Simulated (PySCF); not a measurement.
B3LYP has the VWN-RPA correlation part, as in Gaussian. Delta-SCF ions had no search for a lower state. Excitations are Tamm–Dancoff values on a coarser integration grid. The basis has no diffuse functions, so Rydberg states are missing or too high.

## C9H20, SMILES `CCC(CC)(CC)CC` (charge 0, multiplicity 1)

Computed with B3LYP-D3(BJ)/def2-TZVP // B3LYP-D3(BJ)/def2-SVP run with PySCF 2.14.0.

```
Item                                                      Value
--------------------------------------  -----------------------
HOMO                                                   -8.09 eV
dipole moment                                            0.00 D
HOMO–LUMO gap                                           8.90 eV
LUMO                                                    0.81 eV
S1 excitation (TDA)                                     8.06 eV
S1 oscillator strength                                    0.002
T1 excitation (TDA)                                     7.91 eV
S1–T1 gap (TDA)                                         0.14 eV
vertical ionisation energy (Delta-SCF)                  9.88 eV
total energy                                       -355.1938 Ha
cost                                    roughly 19 core-minutes
```

```xyz
29

C     -1.7270     0.3301     1.9484
C     -0.5688    -0.4792     1.3612
C      0.0000     0.0000     0.0000
C      0.6413     1.3994     0.1910
C      1.3838     1.9879    -1.0104
C     -1.1262     0.1069    -1.0613
C     -1.9768    -1.1437    -1.2931
C      1.0537    -1.0270    -0.4909
C      2.3201    -1.1743     0.3551
H     -2.0342    -0.0888     2.9199
H     -1.4523     1.3821     2.1209
H     -2.6134     0.3223     1.2953
H     -0.8855    -1.5311     1.2582
H      0.2543    -0.4909     2.0944
H     -0.1516     2.1047     0.4895
H      1.3327     1.3541     1.0497
H      1.7787     2.9868    -0.7659
H      0.7279     2.1040    -1.8870
H      2.2388     1.3656    -1.3170
H     -0.6694     0.3997    -2.0210
H     -1.7905     0.9433    -0.7847
H     -2.7276    -0.9572    -2.0774
H     -1.3710    -2.0023    -1.6214
H     -2.5216    -1.4503    -0.3867
H      0.5668    -2.0135    -0.5629
H      1.3433    -0.7663    -1.5231
H      2.9831    -1.9408    -0.0766
H      2.8962    -0.2376     0.4085
H      2.0954    -1.4839     1.3875
```
